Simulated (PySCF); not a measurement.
A PySCF script (with the pyscf-properties extension) for the NMR shieldings of SMILES OCc1cc(B(O)O)cs1, C5H7BO3S, on a GFN2-xTB geometry:

```python
import basis_set_exchange as bse
import numpy as np
from pyscf import gto, dft
from pyscf.prop import nmr

atoms = """
O     3.002597    1.141770   -0.791015
C     2.655698    0.077801    0.075860
C     1.223198   -0.275568   -0.152267
C     0.122916    0.291661    0.407388
C    -1.111318   -0.257996   -0.043578
B    -2.544803    0.213307    0.441832
O    -3.632623   -0.586022    0.355683
O    -2.751407    1.439593    0.969691
C    -0.883226   -1.244250   -0.959922
S     0.781713   -1.503087   -1.288179
H     3.938561    1.340415   -0.685275
H     3.287275   -0.799760   -0.120690
H     2.790676    0.382062    1.125168
H     0.190218    1.071925    1.146034
H    -3.483679   -1.457153   -0.006176
H    -1.986222    2.010945    1.006023
H    -1.606573   -1.833614   -1.490488
"""
names = dict.fromkeys(["O", "C", "B", "S", "H"], "pcSseg-1")
basis = {el: gto.basis.parse(bse.get_basis(n, elements=[el], fmt="nwchem")) for el, n in names.items()}
mol = gto.M(atom=atoms, basis=basis, charge=0, verbose=0)
mf = dft.RKS(mol, xc="PBE0")
mf.grids.level = 2
mf.grids.alignment = dft.numint.BLKSIZE   # the property module wants whole blocks of grid points
mf.conv_tol = 1e-9
mf.kernel()

calc = nmr.RKS(mf)   # GIAO
C = mf.mo_coeff
Co = C[:, mf.mo_occ > 0]
resp = mf.gen_response(singlet=True, hermi=2)
def vind(x):   # induced exchange potential for any number of trial vectors
    d = np.einsum("pi,xij,qj->xpq", C, 2 * x.reshape(-1, C.shape[1], Co.shape[1]), Co, optimize=True)
    return np.einsum("xpq,pi,qj->xij", resp(d - d.transpose(0, 2, 1)), C, Co, optimize=True).ravel()
mo1, _ = nmr.rhf.solve_mo1(calc, with_cphf=vind)
sigma = calc.kernel(mo1)
for i, s in enumerate(sigma):   # ppm
    w = np.linalg.eigvalsh((s + s.T) / 2)
    print("%2d %-2s iso %8.1f  s11 %8.1f  s22 %8.1f  s33 %8.1f" % (i, mol.atom_pure_symbol(i), w.mean(), *w))
```

Problem. Give the expected output.

Solution. 
```
 0 O  iso    291.2  s11    241.1  s22    253.7  s33    378.7
 1 C  iso    123.6  s11    102.5  s22    111.1  s33    157.2
 2 C  iso     33.4  s11    -42.2  s22     19.2  s33    123.1
 3 C  iso     50.9  s11    -30.7  s22     43.9  s33    139.6
 4 C  iso     44.8  s11    -28.9  s22     14.1  s33    149.2
 5 B  iso     75.9  s11     61.2  s22     72.4  s33     94.2
 6 O  iso    216.0  s11     98.9  s22    258.2  s33    290.9
 7 O  iso    214.1  s11     98.8  s22    256.5  s33    287.1
 8 C  iso     46.1  s11    -46.8  s22     47.3  s33    137.6
 9 S  iso    242.3  s11     99.6  s22    265.2  s33    362.2
10 H  iso     31.0  s11     21.9  s22     25.9  s33     45.3
11 H  iso     26.8  s11     21.9  s22     27.7  s33     30.7
12 H  iso     26.5  s11     22.1  s22     26.6  s33     30.9
13 H  iso     24.5  s11     21.0  s22     23.6  s33     28.8
14 H  iso     27.3  s11     20.1  s22     26.5  s33     35.2
15 H  iso     27.1  s11     19.8  s22     26.4  s33     35.3
16 H  iso     24.5  s11     21.3  s22     24.6  s33     27.7
```

These numbers come from an equivalent density-fitted implementation of the same equations, which agrees with the script to about 0.01 ppm for H and up to a few tenths of a ppm for heavy atoms, so last digits may differ.

Size and cost of the density-fitted run: 212 basis functions, 89 s wall time on 1 thread of an Arm Neoverse N1, shared host; peak memory 0.93 GiB.
